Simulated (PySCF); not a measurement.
Cl6Pt, charge -2, triplet, at a GFN2-xTB geometry of the parent state (such geometries of metal compounds can be far from the true shape) (another spin typed on purpose, not shown lowest) (core potentials on Pt) (in this run its highest filled SCF level lies above zero, so its values depend strongly on the basis, on diffuse functions most of all); PySCF with DF-PBE0/def2-SV(P).

The PySCF input:
```python
from pyscf import gto, scf, dft

mol = gto.M(
    atom='''
Pt   -0.00000000    0.00000000    0.00000000
Cl    2.07992728    0.86249713   -0.73590801
Cl    0.74376821    0.12252287    2.24574183
Cl   -0.74376821   -0.12252287   -2.24574183
Cl   -2.07992728   -0.86249713    0.73590801
Cl   -0.85572820    2.20287227    0.16322500
Cl    0.85572820   -2.20287227   -0.16322500
''',
    basis='def2-sv(p)',
    ecp={'Pt': 'def2-sv(p)'},
    charge=-2,
    spin=2,
    verbose=4,
)

mf = dft.UKS(mol)
mf.xc = 'pbe0'
mf = mf.density_fit(auxbasis='def2-universal-jkfit')
mf.kernel()
```

### Question
What does PySCF print? Leave out banner, timings and long lists.

### Answer

```
PySCF version 2.14.0

[INPUT] verbose = 4
[INPUT] num. atoms = 7
[INPUT] num. electrons = 122
[INPUT] charge = -2
[INPUT] spin (= nelec alpha-beta = 2S) = 2
[INPUT] symmetry False subgroup None
[INPUT] Mole.unit = angstrom
[INPUT] Symbol           X                Y                Z      unit          X                Y                Z       unit  Magmom
[...]
nuclear repulsion = 1054.78027991138
number of shells = 59
number of NR pGTOs = 266
number of NR cGTOs = 133
basis = def2-sv(p)
ecp = {'Pt': 'def2-sv(p)'}

******** <class 'pyscf.df.df_jk.DFUKS'> ********
method = DFUKS
initial guess = minao
damping factor = 0
level_shift factor = 0
DIIS = <class 'pyscf.scf.diis.CDIIS'>
diis_start_cycle = 1
diis_space = 8
diis_damp = 0
SCF conv_tol = 1e-09
SCF conv_tol_grad = None
SCF max_cycles = 50
direct_scf = False
number electrons alpha = 62  beta = 60
XC library pyscf.dft.libxc version 7.1.2
    S. Lehtola, C. Steigemann, M. J. T. Oliveira, and M. A. L. Marques,  SoftwareX 7, 1–5 (2018)
XC functionals = pbe0
    C. Adamo and V. Barone,  J. Chem. Phys. 110, 6158 (1999)
    M. Ernzerhof and G. E. Scuseria,  J. Chem. Phys. 110, 5029 (1999)
radial grids:
    Treutler-Ahlrichs [JCP 102, 346 (1995); DOI:10.1063/1.469408] (M4) radial grids

becke partition: Becke, JCP 88, 2547 (1988); DOI:10.1063/1.454033
pruning grids: <function nwchem_prune>
grids dens level: 3
symmetrized grids: False
atomic radii adjust function: <function treutler_atomic_radii_adjust>
small_rho_cutoff = 0
Set gradient conv threshold to 3.16228e-05
tot grids = 137592
******** <class 'pyscf.df.df.DF'> ********
auxbasis = def2-universal-jkfit
init E= -2867.13120652169

cycle= 1 E= -2877.88386652183  delta_E= -10.8  |g|=  1.3  |ddm|=    6

cycle= 2 E= -2863.7352185294  delta_E= 14.1  |g|= 3.64  |ddm|= 25.1

cycle= 3 E= -2878.43878732548  delta_E= -14.7  |g|= 0.868  |ddm|=   25

cycle= 4 E= -2878.73281132726  delta_E= -0.294  |g|= 0.462  |ddm|= 0.892

cycle= 5 E= -2878.8186211428  delta_E= -0.0858  |g|= 0.277  |ddm|= 1.08

cycle= 6 E= -2878.86182306615  delta_E= -0.0432  |g|= 0.0674  |ddm|= 0.452

cycle= 7 E= -2878.86657521191  delta_E= -0.00475  |g|= 0.0411  |ddm|= 0.262

cycle= 8 E= -2878.86877521901  delta_E= -0.0022  |g|= 0.0481  |ddm|= 0.163

cycle= 9 E= -2878.87088967722  delta_E= -0.00211  |g|= 0.0579  |ddm|= 0.162

cycle= 10 E= -2878.87002023245  delta_E= 0.000869  |g|= 0.0557  |ddm|= 0.0618

cycle= 11 E= -2878.86532938145  delta_E= 0.00469  |g|= 0.0552  |ddm|= 0.31

[...]

cycle= 22 E= -2878.88085294703  delta_E= -0.000926  |g|= 0.0137  |ddm|= 0.177

cycle= 23 E= -2878.88095685334  delta_E= -0.000104  |g|= 0.00978  |ddm|= 0.0686

cycle= 24 E= -2878.88108655882  delta_E= -0.00013  |g|= 0.0085  |ddm|= 0.0373

cycle= 25 E= -2878.88136415389  delta_E= -0.000278  |g|= 0.00362  |ddm|= 0.0985

cycle= 26 E= -2878.88155478461  delta_E= -0.000191  |g|= 0.00212  |ddm|= 0.107

cycle= 27 E= -2878.88163230956  delta_E= -7.75e-05  |g|= 0.00215  |ddm|= 0.0488

cycle= 28 E= -2878.88175063951  delta_E= -0.000118  |g|= 0.00163  |ddm|= 0.0829

cycle= 29 E= -2878.88186297685  delta_E= -0.000112  |g|= 0.00137  |ddm|= 0.0998

cycle= 30 E= -2878.88197083614  delta_E= -0.000108  |g|= 0.00121  |ddm|= 0.144

cycle= 31 E= -2878.8819808728  delta_E= -1e-05  |g|= 0.00121  |ddm|= 0.0195

cycle= 32 E= -2878.88200434086  delta_E= -2.35e-05  |g|= 0.00105  |ddm|= 0.0618

cycle= 33 E= -2878.88201388466  delta_E= -9.54e-06  |g|= 0.000442  |ddm|= 0.0319

cycle= 34 E= -2878.88201785418  delta_E= -3.97e-06  |g|= 0.000406  |ddm|= 0.0182

cycle= 35 E= -2878.88202035873  delta_E= -2.5e-06  |g|= 0.000179  |ddm|= 0.0177

cycle= 36 E= -2878.88202130241  delta_E= -9.44e-07  |g|= 0.000206  |ddm|= 0.00613

cycle= 37 E= -2878.8820219769  delta_E= -6.74e-07  |g|= 0.000109  |ddm|= 0.00989

cycle= 38 E= -2878.88202249136  delta_E= -5.14e-07  |g|= 8.91e-05  |ddm|= 0.00534

cycle= 39 E= -2878.88202267937  delta_E= -1.88e-07  |g|= 9.3e-05  |ddm|= 0.00536

cycle= 40 E= -2878.88202285944  delta_E= -1.8e-07  |g|= 3.57e-05  |ddm|= 0.0052

cycle= 41 E= -2878.88202289119  delta_E= -3.18e-08  |g|= 1.78e-05  |ddm|= 0.00213

cycle= 42 E= -2878.88202289434  delta_E= -3.14e-09  |g|= 1.46e-05  |ddm|= 0.000363

cycle= 43 E= -2878.88202289749  delta_E= -3.16e-09  |g|= 1.28e-05  |ddm|= 0.000331

cycle= 44 E= -2878.88202290104  delta_E= -3.55e-09  |g|= 1.11e-05  |ddm|= 0.000307

cycle= 45 E= -2878.88202290682  delta_E= -5.77e-09  |g|= 9.77e-06  |ddm|= 0.000644

cycle= 46 E= -2878.88202290855  delta_E= -1.73e-09  |g|= 9.58e-06  |ddm|= 0.000221

cycle= 47 E= -2878.88202291386  delta_E= -5.31e-09  |g|= 6.15e-06  |ddm|= 0.000895

cycle= 48 E= -2878.88202291618  delta_E= -2.32e-09  |g|= 5.09e-06  |ddm|= 0.00058

cycle= 49 E= -2878.8820229171  delta_E= -9.2e-10  |g|= 3.98e-06  |ddm|= 0.000368

Extra cycle  E= -2878.88202291721  delta_E= -1.05e-10  |g|= 7.6e-06  |ddm|= 4.54e-05
converged SCF energy = -2878.88202291721  <S^2> = 2.0050901  2S+1 = 3.0033915
```
